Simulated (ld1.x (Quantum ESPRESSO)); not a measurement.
**Transferability test, TM potential for Fr**

* Element: francium
* Generator: ld1.x (Quantum ESPRESSO) 7.5
* Type: norm-conserving Troullier–Martins (Kleinman–Bylander form)
* Functional: LDA (PZ)
* Relativity: scalar-relativistic
* Frozen core: [Xe] 4f14 5d10
* Valence charge: 9
* Reference configuration: 6s2 6p6 6d0 7s1 7p0
* Partial waves: 6s (bound): rc 1.75 bohr; 6p (bound): rc 2.55 bohr; 6d (bound, empty): rc 4.20 bohr
* Local potential: all-electron potential smoothed inside 1.55 bohr (lloc = -1)
* Core correction: none

Occupied shells without a wave of their own: 7s. They enter only through the test configuration that unscreens the potential.

Energies are relative to the spin-unpolarised reference configuration 6s2 6p6 6d0 7s1 7p0; without spin polarisation the order of configurations can differ from experiment. Spin-polarised rows fill each open shell by Hund’s rule, majority spin first. Not all tests gave a result: 3 of 9 tests not solved or not reliable. Left out of the table: 6s2 6p6 6d0 7s0 7p1 (solver errors, printed error -1.2 eV); 6s2 6p5 6d0 7s1 7p0 (solver errors, printed error -391 eV); 6s1 6p6 6d0 7s1 7p0 (solver errors, printed error -309 eV). The frozen-core shift is the all-electron ΔE with the core orbitals held at their reference shape minus the fully relaxed ΔE.

Question: Give the all-electron excitation energy and the error of the potential for: 6s2 6p6 6d0 7s0 7p0; 6s2 6p6 6d0 7s0.5 7p0; 6s2 6p6 6d0.5 7s0.5 7p0; 6s2 6p6 6d1 7s0 7p0; 6s2 6p6 6d0 7s1 7p0 (spin-polarised); 6s2 6p6 6d0 7s0.5 7p0 (spin-polarised).

Answer:

```tsv
valence configuration	charge	ΔE all-electron (eV)	error AE − PS (meV)	frozen-core shift (meV)
6s2 6p6 6d0 7s0 7p0	+1	4.193	-26	+0.1
6s2 6p6 6d0 7s0.5 7p0	+0.5	1.627	-10.0	0.0
6s2 6p6 6d0.5 7s0.5 7p0	0	1.001	-8.7	+0.7
6s2 6p6 6d1 7s0 7p0	0	1.992	-18	+1.6
6s2 6p6 6d0 7s1 7p0 (spin-polarised)	0	-0.104	+0.4	-0.1
6s2 6p6 6d0 7s0.5 7p0 (spin-polarised)	+0.5	1.593	-9.9	0.0
```

A variational frozen-core shift is positive and of second order in the change. This column holds negative values, so the frozen-core run of ld1.x carries numerical noise or an error of first order here, and the column gives no more than the rough size of the effect.

Note: ghost states, extra bound levels that the all-electron valence spectrum of the same l lacks: s at -124.9 eV, p at -18.8 eV. A true bound ghost makes a file unfit for plane-wave use.

Cost: the calculation behind this took 4.8 s (wall time) on one thread (processor not recorded).
